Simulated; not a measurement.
Values are calculated unless marked as measured or tabulated.
All-electron atom: the hassium ion Hs4+ in [Rn] 5f14 6d4. Code: a radial shooting solver on a logarithmic mesh with Libxc functionals. Model: Dirac Kohn-Sham, relativistic LDA (MacDonald-Vosko exchange, VWN5 correlation), spin-unpolarised, spherical densities, finite nucleus; open shells fill j = l - 1/2 first; Fermi nuclear charge, rms radius 5.97 fm (estimated from 0.836 A^(1/3) + 0.57 fm).

Radial electron density D(r) = 4 pi r^2 rho(r):

r (bohr),D(r) (e/bohr)
0.001003,57.67
0.001168,67.49
0.00136,78.45
0.001583,90.51
0.001843,103.5
0.002146,117.3
0.002498,131.5
0.002931,146.2
0.003412,159.4
0.003973,171.0
0.004625,180.0
0.005384,185.8
0.006268,187.7
0.007297,185.6
0.008495,179.9
0.009968,171.7
0.0116,164.0
0.01351,159.4
0.01573,160.3
0.01831,168.2
0.02132,182.4
0.02481,199.0
0.02889,212.3
0.0339,216.4
0.03947,208.5
0.04594,193.4
0.05349,180.8
0.06227,180.7
0.07249,194.9
0.08439,213.0
0.09824,217.9
0.1153,198.8
0.1342,168.7
0.1562,149.9
0.1819,154.1
0.2118,167.2
0.2465,163.5
0.287,133.9
0.3341,95.55
0.3921,70.65
0.4564,66.14
0.5314,66.92
0.6186,61.47
0.7201,49.80
0.8383,37.48
0.976,27.73
1.136,20.35
1.333,14.03
1.552,9.099
1.807,5.351
2.104,2.818
2.449,1.304
2.851,0.5132
3.319,0.1644
3.864,0.04066
4.534,0.006641
5.279,0.0008060

D(r) has 5 maxima, at r = 0.00622, 0.0328, 0.0944, 0.224, 0.515 bohr, and minima at 0.0143, 0.0579, 0.164, 0.446 bohr, inside which lie 2.19, 10.65, 30.45, 63.54 electrons.

Cost: the run behind this needed 0.23 s of wall time on one thread (processor not recorded).
